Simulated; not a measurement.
Reactions of CH4BFOSi (`O=CB[SiH2]F`).

Computed with an electronic-structure code on PBE0-D4/def2-TZVP structures; ΔE is electronic, products minus reactants. CCSD(T)/CBS is the MP2 limit (def2-TZVPP, def2-QZVPP) plus CCSD(T) − MP2 in def2-TZVPP, frozen cores. This one scheme is used for every species. Functionals use def2-TZVPP. B3LYP here is the variant with VWN-RPA as its local correlation; programs differ in this. Elements past krypton have def2 core potentials. For Ge, Te outer-core shells are correlated without core-valence functions, which leaves a few kJ/mol of doubt a bond. Scalar relativity is left out up to krypton. Each species was taken in one conformer, which may not be the lowest. Close contacts that the SMILES don't draw, and that count in the energies: B···O 1.95 Å in `O=CB[SiH2]F`.

```
                                                                       reaction  CCSD(T)/CBS(def2) (eV)
        `O=CB[SiH2]F` + `F[SiH](F)O[SiH3]` → `O=CBO[SiH3]` + `F[SiH2][SiH](F)F`                       ?
`O=CB[SiH2]F` + `[SiH3][NH][AlH][TeH]` → `O=CB[TeH]` + `F[SiH2][AlH][NH][SiH3]`                    0.33
                            `O=CB[SiH2]F` + `C=CCC` → `C=C(C=O)CC` + `B[SiH2]F`                   -0.14
                      `O=CB[SiH2]F` + `BO[SiH2]F` → `BB[SiH2]F` + `O=CO[SiH2]F`                       ?
                                     `O=CB[SiH2]F` + HCl → `O=CBCl` + `F[SiH3]`                       ?
       `O=CB[SiH2]F` + `C[SiH2][O][GeH3]` → `O=C[BH][GeH3]` + `C[SiH2]O[SiH2]F`                   -1.16
                    `O=CB[SiH2]F` + `O[SiH](F)F` → `F[SiH2]O[SiH](F)F` + `BC=O`                   -1.46
                      `O=CB[SiH2]F` + `CC(O)(F)F` → `O=CBF` + `CC(O)(F)[SiH2]F`                   -1.48
                            `O=CB[SiH2]F` + `BC(F)F` → `BC(F)[SiH2]F` + `O=CBF`                   -2.35
```

Question: Fill in the missing values. (Best estimate.)

Answer: The calculation gave: `O=CB[SiH2]F` + `F[SiH](F)O[SiH3]` → `O=CBO[SiH3]` + `F[SiH2][SiH](F)F`: +0.08 eV; `O=CB[SiH2]F` + `BO[SiH2]F` → `BB[SiH2]F` + `O=CO[SiH2]F`: +1.10 eV; `O=CB[SiH2]F` + HCl → `O=CBCl` + `F[SiH3]`: -1.10 eV.

Largest T1 diagnostic: 0.021, for `BC=O`.

Wall times of runs on species here (2 to 14 atoms): PBE0-D4/def2-TZVPP single point (27 runs), 0.2 to 6 s each on 2 to 4 threads; CCSD(T)/def2-QZVPP single point (2 runs), 0.95 to 13 s each on 2 threads; MP2/def2-QZVPP single point (25 runs), 5.5 to 42 s each on 2 to 4 threads; PBE0-D4/def2-TZVP relaxation (27 runs), 0.65 s to 5.3 min each on 2 to 4 threads; CCSD(T)/def2-TZVPP single point (27 runs), 0.25 s to 15 min each on 2 to 4 threads; PBE0-D4/def2-TZVP vibrational analysis (24 runs), 1.5 s to 4.7 min each on 2 to 4 threads. They ran on various AMD EPYC, Arm Neoverse and Intel Xeon processors (where recorded). Some hosts were shared, and the program was a development build.
